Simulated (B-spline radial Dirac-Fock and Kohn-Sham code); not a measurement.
**X-ray scattering factor of Sb²⁺**

System: Sb²⁺, [Kr] 4d10 5s2 5p1, inside a Watson sphere of charge -2 and radius 2 Å (a model of the Madelung potential; inside it an electron's potential energy is raised by 14.4 eV).

The computed values come from an atomic code on a B-spline grid: configuration-average Dirac-Fock orbitals. f₀ is the Fourier transform of the spherical electron density, S the Waller-Hartree incoherent function, and s = sin θ/λ. The electron scattering factor follows from the Mott-Bethe formula f_e = 0.023934 Å⁻¹·(Z − f₀)/s².

```csv
s (Å⁻¹),f₀,S,f_e (Å)
0,49.000,0.000,–
0.05,48.301,0.846,25.836
0.1,46.429,2.844,10.941
0.15,43.867,5.097,7.588
0.2,41.052,7.174,5.952
0.25,38.246,9.053,4.884
0.3,35.567,10.810,4.104
0.35,33.062,12.481,3.505
0.4,30.752,14.068,3.029
0.45,28.649,15.573,2.642
0.5,26.763,17.007,2.320
0.6,23.628,19.708,1.820
0.7,21.245,22.202,1.453
0.8,19.422,24.434,1.181
0.9,17.960,26.361,0.976
1,16.700,27.997,0.821
1.1,15.540,29.394,0.701
1.2,14.431,30.611,0.608
1.4,12.321,32.690,0.472
1.6,10.429,34.454,0.379
1.8,8.858,35.987,0.311
2,7.641,37.324,0.259
2.5,5.836,39.975,0.173
3,4.946,41.903,0.122
3.5,4.291,43.350,0.091
4,3.677,44.454,0.071
5,2.614,45.932,0.046
6,1.908,46.786,0.033
```

f₀ starts at the number of electrons, 49, and has fallen to half at s ≈ 0.57 Å⁻¹. The sum of ⟨r²⟩ over the electrons is 39.08 bohr². For an ion f_e diverges as s goes to zero, because of the net charge.
